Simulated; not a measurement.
All-electron atom: Xe I in [Kr] 4d10 5s2 5p4 4f2 (not the ground configuration).

Calculated with a radial shooting solver on a logarithmic mesh with Libxc functionals: scalar-relativistic Kohn-Sham, exchange-only PBE, spin-unpolarised, spherical densities, finite nucleus; Fermi nuclear charge, rms radius 4.7859 fm.

Energy parts (eV):
part                   energy
total             -202537.613
kinetic            213050.696
electron-nucleus  -489605.711
Hartree             79000.686
exchange            -4983.284

Orbitals (lengths in bohr, moments of r in powers of bohr):
orbital  occ.  eigenvalue (eV)   <1/r>
1s          2        -34385.65   58.10
2s          2        -5363.037   13.33
2p          6        -4813.942   12.73
3s          2        -1107.446   4.791
3p          6        -930.1036   4.552
3d         10        -667.0531   4.311
4s          2        -210.6708   1.952
4p          6        -154.5027   1.791
4d         10         -72.6159   1.514
4f          2          -0.2965  0.1300
5s          2         -31.5966  0.7299
5p          4         -19.0532  0.6101
5d          0          -4.9298  0.3696
6s          0          -5.5884  0.2784

The highest occupied level is 4f at -0.296 eV. The configuration is held as typed, so some empty levels lie below it. The electron density at the nucleus is 2.807e+05 e/bohr^3 (large components only).

Cost: the calculation behind this took 0.18 s (wall time) on one thread (processor not recorded).
